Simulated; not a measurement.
Fr, 87 electrons, occupied as [Rn] 7s1.

Calculated with a radial shooting solver on a logarithmic mesh with Libxc functionals: Dirac Kohn-Sham, PBE, spin-unpolarised, spherical densities, point nucleus.

Energy parts (eV):
| part | energy |
|---|---|
| total | -662019.10 |
| kinetic | 789968.60 |
| electron-nucleus | -1691136.99 |
| Hartree | 250932.07 |
| exchange-correlation | -11782.78 |

Orbitals (lengths in bohr, moments of r in powers of bohr; <r^-3> diverges for s and p1/2):
orbital  occ.  eigenvalue (eV)  <r^-3>
1s1/2       2        -101211.4       -
2s1/2       2        -18495.82       -
2p1/2       2        -17797.50       -
2p3/2       4        -14887.26   28870
3s1/2       2        -4561.231       -
3p1/2       2        -4245.415       -
3p3/2       4        -3585.020    6990
3d3/2       4        -3076.542    1236
3d5/2       6        -2939.000   980.6
4s1/2       2        -1103.232       -
4p1/2       2        -963.6741       -
4p3/2       4        -796.6184    1782
4d3/2       4        -571.9588   291.0
4d5/2       6        -540.8938   225.1
4f5/2       6        -247.2346   52.90
4f7/2       8        -239.6167   49.84
5s1/2       2        -220.7429       -
5p1/2       2        -169.5816       -
5p3/2       4        -133.8093   378.5
5d3/2       4         -60.1987   47.43
5d5/2       6         -55.2369   36.06
6s1/2       2         -28.2539       -
6p1/2       2         -15.5527       -
6p3/2       4         -11.0032   45.59
7s1/2       1          -2.1719       -

The highest occupied level is 7s1/2 at -2.172 eV. The density falls to 0.001 e/bohr^3 at r = 4.91 bohr. For comparison, the ionisation energy in NIST's Atomic Spectra Database is 4.073 eV (measured). In exact Kohn-Sham theory the highest level is minus the ionisation energy, but local and semilocal functionals leave it too shallow, through self-interaction and a potential that decays too fast; potentials with the right tail come closer. Summed over all electrons, <r^2> = 101.1 bohr^2, which gives a Langevin (diamagnetic) susceptibility term of -80 x 10^-6 cm^3/mol.

Beside tabulated values, note that spin-unpolarised runs miss the spin-polarisation part of the exchange energy of open shells.

Time and hardware: the calculation behind this needed 0.21 s of wall time on one thread (processor not recorded).
